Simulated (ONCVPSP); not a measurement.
## Ra, ONCV: configuration errors across variants

Ra (Z = 88), optimised norm-conserving Vanderbilt (ONCV), made with ONCVPSP 4.0.1 (PW91, scalar-relativistic). Core [Xe] 4f14 5d10, reference 6s2 6p6 7s2. Waves: 6s+7s: rc 2.85 bohr, ncon 4, nbas 8, qcut 5 1/bohr, 3 projectors, debl 1.5 Ha; 6p: rc 2.85 bohr, ncon 5, nbas 9, qcut 5.2 1/bohr, 2 projectors, debl 3.3 Ha; d scattering state at 0.02 Ha: rc 2.25 bohr, ncon 4, nbas 8, qcut 4.4 1/bohr, 3 projectors, debl 2.5 Ha. Local part: polynomial inside 2.15 bohr (lpopt 5, dvloc0 6 Ha). Core correction: none.

In the d channel the program set the typed energies aside and used 0.050, 2.550, 5.050 Ha.

All-electron excitation energies from the reference (eV): (1) 6s2 6p6 7s1 5.478; (2) 6s2 6p6 7s0 15.668; (3) 6s2 6p6 7s1.5 2.187; (4) 6s2 6p6 7s1 7p1 2.358.

3 further variants failed, have other tests or too few solved ones, and are left out.

A true bound ghost makes a file unfit for plane-wave use even where its test errors are small: the radial tests pick states by their node count and pass the ghost by.

Errors AE − PS in meV (a dash: test not solved or not reliable):

```tsv
change	(1)	(2)	(3)	(4)	bound ghosts	GHOST(+) flags above zero
base	-0.9	-1.5	-0.4	+2.0	d	none
s: qcut 3.2	-1.2	-3.5	-0.4	+1.8	d	none
s: qcut 3.8	-1.1	-3.2	-0.4	+1.8	d	none
s: qcut 4.8	-0.9	-1.7	-0.4	+2.0	d	none
s: qcut 5.5	-0.9	-1.1	-0.4	+2.0	d	none
```

Give the same row for: s: qcut 4.2.

-1.0, -2.6, -0.4, +1.8; bound ghosts: d; GHOST(+) flags above zero: none.

Cost: 6 timed runs behind this took 4.6 s of wall time each, on one thread (processor not recorded).
